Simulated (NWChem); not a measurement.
CH4N2O2Si; SMILES N1[Si@](O)(N)OC=1

```xyz
10

N     -1.2671     1.3957     0.2128
Si     0.0305     0.3290     0.1369
O      1.3914     1.2422     0.0548
N     -0.1088    -1.1511     1.1019
C     -0.0536    -1.7378    -0.0387
O      0.0861    -0.9246    -1.1155
H     -1.2209     2.3470    -0.1278
H     -2.1751     1.1268     0.5669
H      2.1774     0.8079    -0.2901
H     -0.1090    -2.8203    -0.2389
```
Atoms are numbered in this order, from 1.

Level: PBE0/def2-SVP (NWChem), optimised geometry, unscaled harmonic frequencies. 

```csv
frequency (cm⁻¹),IR intensity (km/mol)
156,4.7
191,4.7
254,13.9
285,137.6
301,26.3
343,121.5
371,28.6
478,68.9
546,35.6
618,20.7
775,3.7
830,169.0
933,73.0
996,277.2
1005,174.1
1017,29.9
1172,160.2
1312,17.1
1522,89.6
1640,184.9
3151,27.8
3646,69.1
3756,72.8
3936,130.6
```

- zero-point energy = 41.8 kcal/mol
- thermal correction to the enthalpy at 298.15 K (with zero-point energy) = 46.8 kcal/mol
- heat capacity Cv = 24.7 cal/(mol K)
- entropy at 298.15 K and 1 atm (symmetry number 1) = 80.7 cal/(mol K)
- dipole moment = 1.69 D

Rigid rotor and harmonic oscillator.
